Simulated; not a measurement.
Question: Coulomb parameter of the 4f shell of the europium ion Eu3+ in the model configuration [Xe] 4f5 6s1, as a second difference U = [E(n + 0.5) + E(n - 0.5) - 2 E(n)] / (0.5)^2 with all orbitals relaxed. "Bare": the charge of the atom changes with n. "Screened": the 6s shell takes up the change at fixed total charge, which measures U(4f,4f) + U(6s,6s) - 2 U(4f,6s). Calculated with a radial shooting solver on a logarithmic mesh with Libxc functionals: scalar-relativistic Kohn-Sham, BLYP, spin-unpolarised, spherical densities, point nucleus. Estimate both.

Answer: U(bare) = 19.905 eV, U(screened by 6s) = 8.687 eV, against the Slater integral F0(4f,4f) = 30.415 eV with frozen orbitals.

Timing: 5 timed runs behind this took 0.14 to 0.17 s of wall time each (median 0.17 s), on one thread (processor not recorded).
